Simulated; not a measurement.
Reactions of CH9BGeSi (`[BH2][GeH2][CH2][SiH3]`).

Computed with an electronic-structure code on PBE0-D4/def2-TZVP structures; ΔE is electronic, products minus reactants. CBS: MP2 limit from def2 TZ/QZ plus the TZ coupled-cluster correction, frozen cores. This one scheme is used for every species. Functionals use def2-TZVPP. For Br, Ga, Ge outer-core shells are correlated without core-valence functions, which leaves a few kJ/mol of doubt a bond. Scalar relativity is left out up to krypton. One conformer a species, not always the lowest. Close contacts that the SMILES don't draw, and that count in the energies: Cl···B 2.25 Å in `B[SiH2][SiH](C)Cl`; Br···B 2.50 Å in `B[SiH](Cl)Br`.

```
                                                                                      reaction  HF/CBS(def2) (kJ/mol)  ωB97X-V (kJ/mol)  PBE-D4 (kJ/mol)  CCSD(T)/CBS(def2) (kJ/mol)
                   `[BH2][GeH2][CH2][SiH3]` + `CS[Si]O` → `CS[Si]O[SiH3]` + `[BH2][GeH2][CH3]`                   -112               -87              -77                         -87
`[BH2][GeH2][CH2][SiH3]` + `C[SiH](Cl)[SiH2]O` → `B[SiH2][SiH](C)Cl` + `[OH][GeH2][CH2][SiH3]`                    101                57               35                          61
               `[BH2][GeH2][CH2][SiH3]` + `N[SiH2]OP` → `[SiH3][CH2][GeH2][PH2]` + `BO[SiH2]N`                   -184              -188             -197                        -190
          `[BH2][GeH2][CH2][SiH3]` + `O[SiH](Cl)Br` → `B[SiH](Cl)Br` + `[OH][GeH2][CH2][SiH3]`                    116                87               65                          91
           `[BH2][GeH2][CH2][SiH3]` + `OC(O)[SiH3]` → `OC([SiH3])O[SiH3]` + `[BH2][GeH2][CH3]`                    -99               -81              -70                         -79
   `[BH2][GeH2][CH2][SiH3]` + `N=[C](O)[GaH2]` → `O/[C]([GaH2])=N/[SiH3]` + `[BH2][GeH2][CH3]`                    -57               -57              -59                         -58
                                 `[BH2][GeH2][CH2][SiH3]` + H–F → `[F][GeH2][CH2][SiH3]` + BH₃                   -107               -80              -60                         -65
                                 `[BH2][GeH2][CH2][SiH3]` + H–F → `[BH2][GeH2][F]` + `C[SiH3]`                   -102               -76              -66                         -58
                   `[BH2][GeH2][CH2][SiH3]` + `OB(O)Br` → `OB(Br)O[SiH3]` + `[BH2][GeH2][CH3]`                   -108               -87              -75                         -87
                                               `[BH2][GeH2][CH2][SiH3]` → `B[CH2][GeH2][SiH3]`                    -33               -49              -65                         -49
```

Largest T1 diagnostic: 0.015, for `O/[C]([GaH2])=N/[SiH3]`.

Wall-clock times of runs on species here (2 to 13 atoms): PBE-D4/def2-TZVPP single point (24 runs), 0.2 to 3.9 s each on 2 to 4 threads; PBE0-D4/def2-TZVPP single point (24 runs), 0.15 to 5.5 s each on 2 to 4 threads; wB97X-V/def2-TZVPP single point (24 runs), 0.4 to 13 s each on 2 to 4 threads; PBE0-D4/def2-TZVP relaxation (24 runs), 0.76 to 61 s each on 2 to 4 threads, plus one NVIDIA H100 GPU for one of the runs; CCSD(T)/def2-TZVPP single point (24 runs), 0.25 s to 5.6 min each on 2 to 4 threads, plus one NVIDIA H100 GPU for 2 of the runs; PBE0-D4/def2-TZVP vibrational analysis (15 runs), 1.2 s to 3.1 min each on 2 to 4 threads, plus one NVIDIA H100 GPU for one of the runs. They ran on various AMD EPYC, Arm Neoverse and Intel Xeon processors (where recorded). Some hosts and some GPUs were shared, so the times are rough. The program was a development build.
